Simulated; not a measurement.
The cluster BC5, relaxed as a doublet with UKS PBE-D4/def2-SVP, starting from the GFN1-xTB geometry. Force threshold 0.02 eV/Å.

The relaxation made no stability test and no search for a lower SCF solution. The structure comes from a short search, and lower isomers may exist.

Start:

```xyz
6

B     0.223   -1.236    0.024
C    -1.230    0.454    0.343
C     1.347   -0.421   -0.383
C     0.996    0.846   -0.369
C    -1.119   -0.854    0.404
C    -0.218    1.211   -0.019
```

Problem. Estimate the energy that the relaxation releases and the steps that it takes.

Solution. 88.5 kJ/mol, in 12 steps; 6.5 s on 4 threads of Intel Xeon Platinum 8488C on a shared host. No frequencies were taken in this run, so the end may be a saddle point.

Problem. Does the start keep its bonding and symmetry?

Solution. Bonds formed: B1–C2, B1–C4 (atoms count from 1). Point group C2v at the start, C2v at the end, both within 0.05 Å.

Problem. Predict the relaxed structure.

Solution. 
```tsv
atom	x (Å)	y (Å)	z (Å)
B1	0.187	-1.031	0.021
C2	-1.012	0.331	0.287
C3	1.492	-0.465	-0.423
C4	0.834	0.654	-0.303
C5	-1.237	-0.943	0.450
C6	-0.265	1.454	-0.032
```
Bond lengths: 4 × B–C 1.49 to 1.83 Å; 4 × C–C 1.30 to 1.39 Å.
